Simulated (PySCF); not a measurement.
## AtBr at PBE0

Level: PBE0. PySCF, scalar-relativistic core potentials, basis sets At cc-pVTZ-PP with ECP60, Br cc-pVTZ-PP with ECP10.

```json
{
 "state": "¹Σ⁺ (singlet), closed shell",
 "bond length": "2.558 Å",
 "harmonic wavenumber": "249 cm⁻¹",
 "force constant": "2.10 mdyn/Å",
 "rotational constant Be": "0.04491 cm⁻¹",
 "anharmonicity ωexe": "0.531 cm⁻¹",
 "vibration–rotation constant αe": "0.000122 cm⁻¹",
 "well depth De to At + Br": "2.09 eV",
 "dissociation energy D0": "2.08 eV",
 "HOMO–LUMO gap": "3.72 eV",
 "bond order (Mayer)": "1.07",
 "dipole moment (positive dipole means At(−)Br(+))": "-1.27 D"
}
```

Spin–orbit coupling is left out, which matters for elements this heavy, above all for dissociation energies.
